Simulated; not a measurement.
Values are calculated unless marked as measured or tabulated.
All-electron atom: the holmium ion Ho4+ in [Xe] 4f8 5d1 (not the ground configuration). Code: a radial shooting solver on a logarithmic mesh with Libxc functionals. Model: non-relativistic Kohn-Sham, LDA (Slater exchange, Perdew-Wang correlation), spin-polarised, spherical densities, point nucleus; open shells are filled with parallel spins first (spin-orbit coupling, left out, can overturn this in heavy ions); relativity is left out, which matters for an element this heavy.

Radial electron density D(r) = 4 pi r^2 rho(r):

r (bohr),D(r) (e/bohr),spin D(r)
0.002849,14.92,-0.0000596
0.003317,18.99,-0.0000758
0.003831,23.65,-0.0000945
0.00446,29.47,-0.000118
0.005151,35.85,-0.000143
0.005996,43.42,-0.000174
0.006925,51.20,-0.000206
0.008062,59.71,-0.000242
0.00931,67.59,-0.000278
0.01084,75.07,-0.000316
0.01262,80.96,-0.000355
0.01457,84.44,-0.000394
0.01696,85.54,-0.000440
0.01959,84.27,-0.000491
0.02281,81.32,-0.000551
0.02634,78.45,-0.000592
0.03067,77.37,-0.000545
0.03541,79.90,-0.000253
0.04123,87.13,0.000670
0.048,97.93,0.00290
0.05543,108.5,0.00730
0.06453,115.8,0.0162
0.07452,116.0,0.0317
0.08676,109.0,0.0609
0.1002,99.47,0.111
0.1166,92.64,0.205
0.1347,93.43,0.368
0.1568,100.2,0.673
0.1826,104.7,1.20
0.2108,98.88,1.99
0.2455,81.20,3.19
0.2835,61.47,4.67
0.33,48.95,6.43
0.3811,48.90,7.97
0.4437,54.81,9.05
0.5124,56.32,9.23
0.5965,48.81,8.50
0.6945,35.65,7.09
0.802,24.23,5.54
0.9337,16.83,4.02
1.078,13.49,2.87
1.255,11.26,1.97
1.45,8.805,1.37
1.688,5.822,0.923
1.949,3.308,0.619
2.269,1.502,0.374
2.642,0.5579,0.196
3.051,0.1820,0.0885
3.552,0.04609,0.0299
4.102,0.01031,0.00816
4.775,0.001650,0.00148
5.514,0.0002145,0.000205

D(r) has 4 maxima, at r = 0.0167, 0.0699, 0.183, 0.492 bohr, and minima at 0.0299, 0.123, 0.355 bohr, inside which lie 1.96, 11.43, 29.70 electrons.

Run time: the calculation behind this took 0.22 s of wall time on one thread (processor not recorded).
